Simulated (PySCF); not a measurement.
## Fm⁸⁷⁺: ionisation energy

Fm⁸⁷⁺ [Ne] 3s2 3p1 [3p1/2^1, M_J = 1/2] → Fm⁸⁸⁺ [Ne] 3s2, as a difference of total energies. Computed with PySCF 2.14 in an even-tempered Gaussian basis (17 s from 39 bohr⁻², ratio 2.4; 15 p from 51 bohr⁻², ratio 2.4; 4 d from 160 bohr⁻², ratio 2.6; 4 f from 250 bohr⁻², ratio 2.6), with the two-component X2C-1e Hamiltonian. Correlated levels: 1s2 frozen; the 50 highest virtual spinors dropped. "Screened" scales the spin-orbit matrix elements by Boettger's factors to mimic the two-electron term; Breit and QED terms are absent.

| method | ionisation energy (eV) |
| --- | --- |
| GHF (spin-free) | 13199.7 |
| GMP2 (spin-free) | 13200.6 |
| GHF (screened spin-orbit) | 14422.4 |
| GMP2 (screened spin-orbit) | 14422.1 |

Breit and QED terms and the two-electron picture change are absent.

The spin-free rows lack the spin-orbit shift.

For comparison: 14400 ± 250 eV (theoretical estimate listed by NIST; NIST Atomic Spectra Database, ionization energies).
